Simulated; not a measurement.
La+, 56 electrons, occupied as [Xe] 5d2 (the NIST ground configuration).

Method: scalar-relativistic Kohn-Sham, LDA (Slater exchange, VWN5 correlation), spin-polarised, spherical densities, finite nucleus; open shells are filled with parallel spins first (spin-orbit coupling, left out, can overturn this in heavy ions); Fermi nuclear charge, rms radius 4.855 fm; computed with a radial shooting solver on a logarithmic mesh with Libxc functionals.

Energy parts (hartree):
part                       energy
total                  -8486.3093
kinetic                 8973.4783
electron-nucleus      -20534.8629
Hartree                 3271.7117
exchange-correlation    -196.6363

Orbitals (lengths in bohr, moments of r in powers of bohr):
orbital  occ.  eigenvalue (hartree)      <r>      <r^2>      <r^4>   <1/r>
1s down     1             -1422.631  0.02509  0.0008551  1.923e-06   61.95
1s up       1             -1422.631  0.02509  0.0008551  1.923e-06   61.95
2s up       1             -226.6294   0.1075    0.01364  0.0003194   14.26
2s down     1             -226.6276   0.1075    0.01364  0.0003194   14.26
2p up       3             -203.2537  0.09428    0.01085  0.0002329   13.55
2p down     3             -203.2522  0.09428    0.01085  0.0002328   13.55
3s up       1             -48.56545   0.2856    0.09319    0.01315   5.163
3s down     1             -48.56429   0.2856    0.09319    0.01315   5.163
3p up       3             -41.09804   0.2835    0.09316    0.01373   4.896
3p down     3             -41.09682   0.2835    0.09315    0.01372   4.896
3d up       5             -30.33432   0.2601    0.07981    0.01149   4.645
3d down     5             -30.33268   0.2601    0.07981    0.01149   4.645
4s up       1              -9.90598   0.6546     0.4835     0.3405   2.153
4s down     1              -9.90303   0.6546     0.4835     0.3405   2.153
4p up       3              -7.47496   0.6936     0.5470     0.4482   1.986
4p down     3              -7.47210   0.6936     0.5470     0.4480   1.985
4d up       5              -3.95530   0.7682     0.6848     0.7651   1.725
4d down     5              -3.95205   0.7680     0.6841     0.7626   1.725
5s up       1              -1.58632    1.562      2.744      11.13  0.8492
5s down     1              -1.56644    1.554      2.716      10.88  0.8542
5p up       3              -0.98360    1.819      3.755      21.75  0.7204
5p down     3              -0.95716    1.806      3.700      21.11  0.7266
5d up       2              -0.28445    2.875      9.705      167.7  0.4502
5d down     0              -0.24880    2.920      10.12      190.8  0.4479

The highest occupied level is 5d up at -7.740 eV. The spin density at the nucleus is -2.320 e/bohr^3 (1s -0.015, 2s -0.129, 3s -0.044, 4s 0.137, 5s -2.268). Summed over all electrons, <r^2> = 59.96 bohr^2, which gives a Langevin (diamagnetic) susceptibility term of -47.5 x 10^-6 cm^3/mol. Spin moment in Bohr magnetons: 2.

Timing: the calculation behind this took 1.3 s of wall time on one thread (processor not recorded).
